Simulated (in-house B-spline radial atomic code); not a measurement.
RPA and G0W0 for the oganesson ion Og⁶⁺, [Rn] 5f14 6d10 7s2, as one setting changes: the highest l of the empty states. Start: PBE. A dash marks a level of low quasi-particle weight. Computed with a B-spline radial code for spherical atoms: all electrons, scalar-relativistic (spin-free one-electron X2C), finite nucleus, each spin shell either full or empty, empty states to the listed l with an (l + 1/2)⁻⁴ tail; G0W0 by contour deformation at full frequency.

The configuration is carried over from the isoelectronic series.

Without the two-electron picture change, the correlation of inner shells comes somewhat too large for so heavy an element.

```json
{"highest l of the empty states": "5", "RPA summed (Eh)": "-9.41", "RPA extrapolated (Eh)": "-11.45", "G0W0 level (eV)": "7s -94.56"}
{"highest l of the empty states": "6", "RPA summed (Eh)": "-10.17", "RPA extrapolated (Eh)": "-11.476", "G0W0 level (eV)": "7s -94.56"}
{"highest l of the empty states": "7", "RPA summed (Eh)": "-10.588", "RPA extrapolated (Eh)": "-11.441", "G0W0 level (eV)": "7s -94.56"}
{"highest l of the empty states": "8", "RPA summed (Eh)": "-10.83", "RPA extrapolated (Eh)": "-11.406", "G0W0 level (eV)": "7s -94.54"}
{"highest l of the empty states": "9", "RPA summed (Eh)": "?", "RPA extrapolated (Eh)": "?", "G0W0 level (eV)": "?"}
{"highest l of the empty states": "10", "RPA summed (Eh)": "?", "RPA extrapolated (Eh)": "?", "G0W0 level (eV)": "?"}
{"highest l of the empty states": "11", "RPA summed (Eh)": "-11.122", "RPA extrapolated (Eh)": "-11.315", "G0W0 level (eV)": "7s -94.53"}
```

Question: What belongs in the row for 10?

Answer: RPA summed (Eh): -11.065; RPA extrapolated (Eh): -11.337; G0W0 level (eV): 7s -94.53.

Question: What belongs in the row for 9?

Answer: RPA summed (Eh): -10.975; RPA extrapolated (Eh): -11.366; G0W0 level (eV): 7s -94.54.

Time and hardware: 7 timed runs behind this took 2.2 to 4 s of wall time each (median 2.9 s), on one thread (processor not recorded).
